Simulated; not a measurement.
Reaction (formal exchange of groups at a B–N bond): `NB(F)F` + `CC` → `CCB(F)F` + NH₃

Program: an electronic-structure code. Geometries: PBE0-D4/def2-TZVP. ΔE: electronic, gas phase. CCSD(T)/CBS adds triple-zeta CCSD(T) − MP2 to the extrapolated MP2 energy (def2 sets, frozen cores). This one scheme is used for every species. DFT in def2-TZVPP. B3LYP here is the variant with VWN-RPA as its local correlation; programs differ in this. HSE06 is defined as in plane-wave codes. Each species was taken in one conformer, which may not be the lowest.

```csv
level,ΔE (kJ/mol),difference from CCSD(T)/CBS
LDA (SPW92),108.5,5.2
PBE-D4,103.2,-0.1
revPBE-D4,102.3,-1.0
BLYP-D4,107.4,4.1
r2SCAN-D4,107.7,4.4
B97M-V,106.0,2.7
PBE0-D4,106.2,2.9
B3LYP-D4,110.0,6.7
r2SCANh-D4,108.5,5.2
r2SCAN0-D4,109.7,6.4
HSE06-D4,106.3,3.0
BHLYP-D4,113.4,10.1
CAM-B3LYP-D4,111.4,8.1
ωB97M-V,105.4,2.1
B2PLYP,110.5,7.2
PBE-QIDH,108.3,5.0
PBE,105.0,1.7
revPBE,104.1,0.8
BLYP,110.5,7.2
r2SCAN,108.3,5.0
PBE0,107.8,4.5
B3LYP,112.7,9.4
r2SCAN0,110.4,7.1
BHLYP,115.8,12.5
CAM-B3LYP,113.1,9.8
LC-ωPBE,107.3,4.0
RPA@PBE/def2-TZVPP,101.9,-1.4
MP2/def2-SVP,119.9,16.6
CCSD/def2-SVP,119.2,15.9
CCSD(T)/def2-SVP,117.8,14.5
HF/def2-TZVPP,119.0,15.7
MP2/def2-TZVPP,106.4,3.1
CCSD/def2-TZVPP,106.8,3.5
CCSD(T)/def2-TZVPP,104.9,1.6
HF/def2-QZVPP,118.6,15.3
MP2/def2-QZVPP,105.3,2.0
SCS-MP2/def2-QZVPP,107.1,3.8
HF/CBS(def2),118.5,15.2
MP2/CBS(def2),104.8,1.5
CCSD/CBS(def2),105.2,1.9
CCSD(T)/CBS,103.3,0
```

Task: What do rigid-rotor, harmonic-oscillator terms from PBE0-D4/def2-TZVP frequencies (298.15 K, 1 bar) make of the CCSD(T)/CBS value? (Best estimate.)

Result: The calculation gave: ΔZPE = -5.4 kJ/mol, ΔH = +101.0 kJ/mol, ΔS = 18 J/(mol·K), ΔG = +95.8 kJ/mol. Modes under 50 cm⁻¹ make the entropy rough.

Largest T1 diagnostic among the species: 0.011.

Leaving LDA and LC-ωPBE aside and taking each functional with its dispersion term where it has one, the values spread over 11.1 kJ/mol, from revPBE-D4 to BHLYP-D4. LDA lies +3.6 kJ/mol from PBE without D4. From BLYP to BHLYP (50 % exact exchange), in def2-TZVPP and without D4, ΔE moves by +5.2 kJ/mol.

CCSD(T)/CBS has its own doubt, a few kJ/mol and more with outer-core shells, so smaller differences from it don't rank the levels.

Wall times of runs on species here (4 to 10 atoms): revPBE-D4/def2-TZVPP single point (4 runs), 0.56 to 1.6 s each on 2 to 4 threads; LC-wPBE/def2-TZVPP single point (2 runs), 0.75 to 2.1 s each on 2 to 4 threads; r2SCAN0-D4/def2-TZVPP single point (4 runs), 0.86 to 3.6 s each on 2 to 4 threads; r2SCAN-D4/def2-TZVPP single point (4 runs), 1.1 to 4.2 s each on 2 to 4 threads; PBE0-D4/def2-TZVP relaxation (4 runs), 2.4 to 17 s each on 2 to 4 threads; CCSD(T)/def2-QZVPP single point (2 runs), 10 s to 4.8 min each on 2 threads. They ran on AMD EPYC 7R13 or Arm Neoverse V1 (where recorded). Some hosts were shared, and the program was a development build.
